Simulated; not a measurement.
Start from `[CH3][In]([SH])[SH]` and change one element to get `[CH3][Al]([SH])[SH]`.

PBE0-D4/def2-TZVP geometries, multiplicity 1. Each molecule was computed in one conformer, which needn't be the lowest.

Elements past krypton have def2 core potentials.

```
                                      property  `[CH3][In]([SH])[SH]`
             LUMO energy (PBE/def2-TZVPP) / eV                  -1.80
       HOMO–LUMO gap (ωB97M-V/def2-TZVPP) / eV                   9.87
         LUMO energy (ωB97M-V/def2-TZVPP) / eV                   0.47
         HOMO–LUMO gap (B3LYP/def2-TZVPP) / eV                   5.70
size of the dipole moment (PBE/def2-TZVPP) / D                   2.32
            LUMO energy (PBE0/def2-TZVPP) / eV                  -1.03
```

(1) What does the change do to each property? (Best estimate.)

Results:

(1) The calculation gave: 
```json
{"property": "LUMO energy (PBE/def2-TZVPP) / eV", "`[CH3][Al]([SH])[SH]`": "-1.29", "shift": "0.51"}
{"property": "HOMO–LUMO gap (ωB97M-V/def2-TZVPP) / eV", "`[CH3][Al]([SH])[SH]`": "10.73", "shift": "0.86"}
{"property": "LUMO energy (ωB97M-V/def2-TZVPP) / eV", "`[CH3][Al]([SH])[SH]`": "1.12", "shift": "0.65"}
{"property": "HOMO–LUMO gap (B3LYP/def2-TZVPP) / eV", "`[CH3][Al]([SH])[SH]`": "6.48", "shift": "0.78"}
{"property": "size of the dipole moment (PBE/def2-TZVPP) / D", "`[CH3][Al]([SH])[SH]`": "2.57", "shift": "0.25"}
{"property": "LUMO energy (PBE0/def2-TZVPP) / eV", "`[CH3][Al]([SH])[SH]`": "-0.54", "shift": "0.49"}
```

With PBE0 the HOMO falls by 0.23 eV and the LUMO rises by 0.49 eV, so the gap widens by about 0.72 eV. PBE moves the HOMO by -0.22 eV and ωB97M-V by -0.21 eV. Dipoles are sizes alone; their direction can turn.

B3LYP here is the variant with VWN-RPA as its local correlation; programs differ in this.

Positive LUMOs are unbound, so they and the gaps depend on the basis.

Wall times of runs on species here (9 atoms): PBE0-D4/def2-TZVPP single point (2 runs), 3.8 to 4 s each on 2 to 4 threads; B97M-V/def2-TZVPP single point, 10 s on 4 threads; wB97M-V/def2-TZVPP single point (2 runs), 13 to 14 s each on 2 to 4 threads; PBE0-D4/def2-TZVP relaxation (2 runs), 11 to 27 s each on 2 to 4 threads, plus one NVIDIA H100 GPU for one of the runs; PBE0-D4/def2-TZVP vibrational analysis, 2.8 min on 4 threads. They ran on AMD EPYC 7R13 or Intel Xeon Platinum 8375C. The hosts and some GPUs were shared with other jobs. The program was a development build.
